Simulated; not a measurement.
Geometry optimisation, RKS PBE0-D4/def2-SVP.

Input file:

```yaml
crystal:
  periodic: [false, false, false]
  atoms:
    - { symbol: B, position_ang: [-0.3548, 1.77523, 0.20235] }
    - { symbol: S, position_ang: [1.07585, 0.94378, 0.76701] }
    - { symbol: Si, position_ang: [0.69238, -1.0825, 0.1489] }
    - { symbol: C, position_ang: [-0.09507, -2.3783, -0.61927] }
    - { symbol: H, position_ang: [-0.38965, 2.92657, 0.40131] }
    - { symbol: H, position_ang: [-1.21562, 1.20257, -0.33834] }
    - { symbol: H, position_ang: [0.28691, -3.38734, -0.56196] }
basis:
  gaussian: { orbitals: def2-SVP }
hamiltonian:
  xc: pbe0
  dispersion: d4
relax:
  f_tol: 0.02
  max_steps: 50
```

Command:

```bash
$ dft run input.yaml --threads 1 --pin off --max-ram 2048MiB --backend cpu --events-out ev --progress --plain --runs-dir out
```

Q: Where does it end, and by what steps?

A: The forces met the threshold. The force dipped under the threshold on the way, but the program's further checks kept it going. After 25 steps the energy has fallen by 0.530 eV; Si3 moved furthest, 0.87 Å.

| step | energy less start (eV) | largest force component (eV/Å) | accepted |
| --- | --- | --- | --- |
| 0 | 0.0000 | 2.238 | yes |
| 1 | -0.1985 | 1.077 | yes |
| 2 | -0.2629 | 1.360 | yes |
| 3 | -0.3162 | 0.941 | yes |
| 4 | -0.3784 | 0.545 | yes |
| 5 | -0.4000 | 0.165 | yes |
| 6 | -0.3479 | 1.250 | no |
| 7 | -0.4131 | 0.123 | yes |
| 8 | -0.4194 | 0.291 | yes |
| 9 | -0.4306 | 0.124 | yes |
| 10 | -0.4122 | 1.050 | no |
| 11 | -0.4406 | 0.099 | yes |
| 12 | -0.4477 | 0.279 | yes |
| 13 | -0.4681 | 0.164 | yes |
| 14 | -0.4823 | 0.204 | yes |
| 15 | -0.4543 | 1.215 | no |
| 16 | -0.4972 | 0.220 | yes |
| 17 | -0.5091 | 0.231 | yes |
| 18 | -0.5240 | 0.072 | yes |
| 19 | -0.5201 | 0.143 | no |
| 20 | -0.5278 | 0.035 | yes |
| 21 | -0.5260 | 0.143 | no |
| 22 | -0.5294 | 0.014 | yes |
| 23 | -0.5301 | 0.075 | yes |
| 24 | -0.5298 | 0.075 | no |
| 25 | -0.5302 | 0.002 | yes |

```xyz
7
Properties=species:S:1:pos:R:3
B -0.400 1.914 0.315
S 0.931 0.751 0.059
Si -0.120 -1.106 -0.152
C 0.625 -2.557 -0.429
H -0.048 3.056 0.462
H -1.554 1.575 0.337
H 0.566 -3.633 -0.591
```

Run time: 89 s on 1 thread of Arm Neoverse V1, with other jobs on the host, peak memory 0.15 GiB.
